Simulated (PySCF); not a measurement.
The complex [Fe(CN)(NH3)5]+ (charge +1) contains Fe(II), shell d6. The structure is a PBE0-D3(BJ)/def2-SVP geometry optimised for multiplicity 5; coordination octahedral, point group C1, metal–donor distances 2.10–2.29 Å.

```
23

Fe    0.000    0.000    0.000
C    -0.062    0.029    2.099
N    -0.345    0.180    3.221
N    -0.011    0.001   -2.250
H    -0.946   -0.162   -2.627
H     0.284    0.895   -2.647
H     0.586   -0.703   -2.686
N     2.279    0.041    0.048
H     2.727    0.943   -0.123
H     2.447   -0.163    1.036
H     2.824   -0.638   -0.485
N    -2.293   -0.026    0.104
H    -2.802   -0.876   -0.143
H    -2.383    0.067    1.121
H    -2.832    0.741   -0.301
N     0.005    2.278    0.116
H     0.265    2.408    1.098
H     0.604    2.895   -0.435
H    -0.934    2.672    0.041
N    -0.062   -2.270    0.086
H    -0.621   -2.854   -0.538
H     0.871   -2.686    0.093
H    -0.420   -2.422    1.033
```

Method (PySCF 2.14, density fitting): CASSCF(6,5) with orbitals averaged over all microstates of the shell, strongly contracted NEVPT2 on the averaged canonical orbitals; basis x2c-TZVPall on the metal, x2c-SVPall elsewhere; spin-free X2C; gas phase; spin-orbit coupling by state interaction with the mean-field operator over all roots.

Question: What is the ground state?

Answer: 5T2g-like (S = 2, orbital degeneracy 1), with 4.0 electrons in the lower (t2g-type) set and 2.0 in the upper (eg-type) set, by NEVPT2.

Question: List the excited states of the same spin.

Answer: By NEVPT2: 5T2g-like at 357 cm⁻¹; 5T2g-like at 578 cm⁻¹; 5Eg-like at 9630 cm⁻¹ (1038 nm); 5Eg-like at 13029 cm⁻¹ (768 nm). The strongest, at 13029 cm⁻¹, has f = 3.6e-08.

Question: Which is the lowest state of another spin?

Answer: 3T1g-like at 9717 cm⁻¹ by NEVPT2; CASSCF alone puts it at 14248 cm⁻¹ above the same ground state.

Question: What ligand-field parameters describe the result?

Answer: At CASSCF level (the NEVPT2 levels don't fit a ligand-field model well): orbital energies 0, 414, 620, 7258, 10354 cm⁻¹; 10Dq = 8461 cm⁻¹ (difference of the means of the two sets); B = 1119 cm⁻¹; C = 4151 cm⁻¹; B over its free-ion value at the same level 0.947; rms of the fit 84 cm⁻¹; ζ = 402 cm⁻¹ (free ion 412).

Question: What are the magnetic parameters?

Answer: The ground multiplet can be fitted only roughly by a spin Hamiltonian with S = 2, g = 2.046, 2.162, 2.370, D = 16.85 cm⁻¹, E/|D| = 0.27 (spin-orbit part alone); the lowest levels hold 86 % of the spin-free ground state. μeff is 5.56 μB at 300 K and 4.99 μB at 10 K; the spin-only value is 4.90 μB.

NEVPT2 lifts 5Eg-like from 7609 to 9630 cm⁻¹; on the d shell alone it tends to overshoot states that fill the eg-type orbitals. Gaps between spin states lean to high spin in this active space.

The job took 59 s on one thread of Arm Neoverse N1 (shared host), with 221 basis functions and a peak of 0.69 GiB, launched as `OMP_NUM_THREADS=1 python lf_run.py task.json out`.
